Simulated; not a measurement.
Results of a calculation; reference values are marked as such.
Question: Fl I, 114 electrons, occupied as [Rn] 5f14 6d9.5 7s2 7p2.5 (fractional occupations, a model configuration). Code: a radial shooting solver on a logarithmic mesh with Libxc functionals. Model: Dirac Kohn-Sham, PW91, spin-unpolarised, spherical densities, point nucleus; open shells fill j = l - 1/2 first. Some entries of the table are withheld. Estimate them.

| orbital | occ. | eigenvalue (hartree) | <r^2> (bohr^2) |
|---|---|---|---|
| 1s1/2 | 2 | -7459.685 | 0.0001293 |
| 2s1/2 | 2 | -1530.333 | 0.001835 |
| 2p1/2 | 2 | (1) | 0.001181 |
| 2p3/2 | 4 | (2) | 0.002336 |
| 3s1/2 | 2 | -411.3418 | 0.01225 |
| 3p1/2 | 2 | -390.1337 | 0.01073 |
| 3p3/2 | 4 | -282.0742 | 0.01675 |
| 3d3/2 | 4 | -253.1773 | 0.01223 |
| 3d5/2 | 6 | -235.3360 | 0.01373 |
| 4s1/2 | 2 | -118.5463 | 0.05522 |
| 4p1/2 | 2 | -108.6187 | 0.05375 |
| 4p3/2 | 4 | -77.64783 | 0.07784 |
| 4d3/2 | 4 | -63.53933 | 0.07362 |
| 4d5/2 | 6 | -58.69099 | 0.08034 |
| 4f5/2 | 6 | -40.20060 | 0.06835 |
| 4f7/2 | 8 | -38.76602 | 0.07128 |
| 5s1/2 | 2 | (3) | 0.2124 |
| 5p1/2 | 2 | -26.98186 | 0.2209 |
| 5p3/2 | 4 | -18.00222 | 0.3158 |
| 5d3/2 | 4 | -12.02668 | 0.3534 |
| 5d5/2 | 6 | -10.78527 | 0.3859 |
| 6s1/2 | 2 | -5.98798 | 0.8631 |
| 6p1/2 | 2 | -4.40013 | 0.9836 |
| 5f5/2 | 6 | -3.69891 | (4) |
| 5f7/2 | 8 | -3.42831 | (5) |
| 6p3/2 | 4 | -2.44435 | 1.521 |
| 6d3/2 | 4 | (6) | (7) |
| 7s1/2 | 2 | -0.55194 | (8) |
| 6d5/2 | 5.5 | (9) | (10) |
| 7p1/2 | 2 | -0.22462 | 8.462 |
| 7p3/2 | 0.5 | -0.07564 | 20.68 |

Answer: 
(1) 2p1/2 eigenvalue (hartree): -1481.703
(2) 2p3/2 eigenvalue (hartree): -1036.670
(3) 5s1/2 eigenvalue (hartree): -31.35080
(4) 5f5/2 <r^2> (bohr^2): 0.5154
(5) 5f7/2 <r^2> (bohr^2): 0.5401
(6) 6d3/2 eigenvalue (hartree): -0.70016
(7) 6d3/2 <r^2> (bohr^2): 2.526
(8) 7s1/2 <r^2> (bohr^2): 5.252
(9) 6d5/2 eigenvalue (hartree): -0.54028
(10) 6d5/2 <r^2> (bohr^2): 2.945

The run behind this needed 0.27 s on one thread of Arm Neoverse V2. The host was shared, so the time is rough.
